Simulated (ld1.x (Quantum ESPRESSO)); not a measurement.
What one change does to a pseudopotential (At, TM)

ld1.x (Quantum ESPRESSO) 7.5 input, shortened:

```
&input
   title='At', zed=85., rel=1, dft='PBE', iswitch=3,
   config='[Xe] 4f14 5d10 6s2 6p5'
 /
 &inputp
   pseudotype=2, tm=.true., lloc=1,
   nlcc=.false.
 /
2
6S  1  0   2.00   0.00  1.40  1.40  0.0
6P  2  1   5.00   0.00  1.60  1.60  0.0
 &test
   configts(1)='6s2 6p5'
 /
```

All-electron outer shells of the reference configuration (PBE, scalar-relativistic, ld1.x):

```tsv
shell	level (eV)	outermost node (bohr)	outermost maximum (bohr)
5p	-116.83	0.46	0.82
5d	-39.62	0.49	0.97
6s	-19.37	0.93	1.70
6p	-6.67	1.07	2.19
```

Change: all radii scaled by about 1.40 (s 1.96, p 2.24 bohr).

Cutoffs: the cutoffs (Ry, on a coarse ladder) from which the occupation-weighted sum of valence levels, in a spherical-Bessel basis at the reference potential, stays within 10 and 1 mRy of its value at 400 Ry; they do not see the model core or the augmentation charge, which bear on the density cutoff. Errors are all-electron minus pseudo energies relative to the spin-unpolarised reference configuration.

Task: How do hardness, ghosts and transferability respond?

Result: The potential gets softer (100 Ry and 180 Ry → 30 Ry and 55 Ry); the bound ghost in s disappears; of the 7 tests that both files solve, the error grows in 4 and shrinks in 2 by more than 15 % and 0.3 meV (median size 2.1 → 3.6 meV). A larger radius leaves more room for a smooth pseudo-wave, so fewer plane waves are needed.

```tsv
quantity	base	changed
cutoff, loose	100 Ry	30 Ry
cutoff, tight	180 Ry	55 Ry
loose cutoff by channel (10 mRy a level)	s 45 Ry, p 45 Ry	s 25 Ry, p 12 Ry
bound ghosts	s	none
error for 6s2 6p4, meV [ΔE 10.48 eV]	-1.2	-6.7
error for 6s2 6p3, meV [ΔE 29.19 eV]	-2.1	-25
error for 6s2 6p2, meV [ΔE 56.81 eV]	-15	-60
error for 6s2 6p4.5, meV [ΔE 4.27 eV]	-1.1	-2.3
error for 6s2 6p5.3, meV [ΔE -1.68 eV]	+1.0	+0.8
error for 6s1 6p6, meV [ΔE 12.87 eV]	+48	+1.7
error for 6s1 6p5, meV [ΔE 24.02 eV]	+61	-3.6
```

 A true bound ghost makes a file unfit for plane-wave use even where its test errors are small: the radial tests pick states by their node count and pass the ghost by.

Of two timed runs behind this, the shorter took 1.8 s of wall time and the longer 1.9 s, on one thread (processor not recorded).
